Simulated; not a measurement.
Task: Species: Rn56+. Configuration: [Ar] 3d10 4s2. Method: non-relativistic Kohn-Sham, TPSS, spin-polarised, spherical densities, point nucleus; meta-GGA in the generalised Kohn-Sham scheme; relativity is left out, which matters for an element this heavy; computed with a radial shooting solver on a logarithmic mesh with Libxc functionals. Some entries of the table are withheld. Estimate them.

| orbital | occ. | eigenvalue (eV) | <1/r> (bohr^-1) |
|---|---|---|---|
| 1s | 2 | -90530.83 | (1) |
| 2s | 2 | -18045.45 | 20.25 |
| 2p | 6 | -17533.70 | (2) |
| 3s | 2 | -6611.450 | 8.117 |
| 3p | 6 | -6374.408 | 8.068 |
| 3d | 10 | -5944.843 | (3) |
| 4s | 2 | -3368.460 | (4) |

Result: 
(1) 1s <1/r> (bohr^-1): 85.47
(2) 2p <1/r> (bohr^-1): 20.28
(3) 3d <1/r> (bohr^-1): 7.984
(4) 4s <1/r> (bohr^-1): 4.204

Time and hardware: the calculation behind this took 0.15 s of wall time on one thread (processor not recorded).
